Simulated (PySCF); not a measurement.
These 9 structures share the formula C6H9N. Level of theory: PySCF 2.14.0, PBE0-D3(BJ)/def2-SVP geometry optimisation, gas phase. One conformer each; no zero-point energy, no entropy. No frequencies were run at this level. Point groups hold within 0.08 Å.

Problem. Rank from lowest to highest electronic energy at this level (kJ/mol).
A. `C=C=C=CN(C)C`
B. `[CH2:1]=[CH:2][C:3](=[CH2:4])/[CH:5]=[N:6]\[CH3:7]` with C1–C2–C3–C4 -173°, C2–C3–C5–N6 -123°
C. `[N:1]#[C:2][CH:3]1[CH2:4][CH2:5][CH2:6][CH2:7]1` with C2–C3–C4–C5 103°, C3–C4–C5–C6 38°, C4–C5–C6–C7 -43°, C5–C6–C7–C3 31°
D. `CC1=CC=CN1C`
E. `[CH2:1]=[C:2]1[CH2:3][C@@H:4]1/[CH:5]=[N:6]/[CH3:7]` with C3–C4–C5–N6 148°
F. `[CH2:1]=[CH:2][CH2:3]/[CH:4]=[N:5]/[CH:6]=[CH2:7]` with C1–C2–C3–C4 -115°, C2–C3–C4–N5 -112°, C4–N5–C6–C7 180°
G. `[CH3:1][CH2:2][n:3]1[cH:4][cH:5][cH:6][cH:7]1` with C1–C2–N3–C4 -87°
H. `[NH2:1][C@@H:2]1[CH:3]=[CH:4][C@H:5]2[CH2:6][C@@H:7]12` with H–N1–C2–C3 180° and 63°
I. 2,5-dimethylpyrrole (`c1(C)[nH]c(cc1)C`)

Solution. I (0.0), D (29.5), G (37.6), C (55.7), H (151.2), F (222.4), B (233.1), E (267.3), A (306.8).

As drawn, the lowest has an aromatic ring and an N–H bond, which the highest lacks; the highest has cumulated double bonds and a C=C bond outside aromatic rings, which the lowest lacks. Neighbours about 10 kJ/mol apart or less (Cc1cccn1C and CCn1cccc1) can change places with a better method, another conformer or zero-point energy.

```tsv
SMILES	E (Eh)	E rel (kJ/mol)	dipole (D)	point group	A, B, C (MHz)
Cc1ccc(C)[nH]1	-288.27465	0.0	2.13	C2v	6299, 2024, 1562
Cc1cccn1C	-288.26340	29.5	2.32	Cs	3925, 3172, 1794
CCn1cccc1	-288.26032	37.6	2.27	Cs	6536, 1958, 1705
N#CC1CCCC1	-288.25342	55.7	4.14	C1	5312, 1959, 1702
N[C@@H]1C=C[C@H]2C[C@@H]12	-288.21708	151.2	1.44	C1	4783, 2700, 2071
C=CC/C=N/C=C	-288.18994	222.4	1.34	C1	12396, 956.4, 944.9
C=CC(=C)/C=N\C	-288.18586	233.1	1.76	C1	4162, 1916, 1523
C=C1C[C@@H]1/C=N/C	-288.17286	267.3	1.36	C1	6825, 1314, 1187
C=C=C=CN(C)C	-288.15780	306.8	3.20	C1	8294, 1205, 1071
```

Run times: 9 timed runs behind this (PBE0-D3(BJ)/def2-SVP geometry optimisation; inputs of 16 atoms) took 26 to 93 s of wall time each (median 49 s), on one thread of Arm Neoverse V2 (where recorded). Some hosts were shared with other jobs.
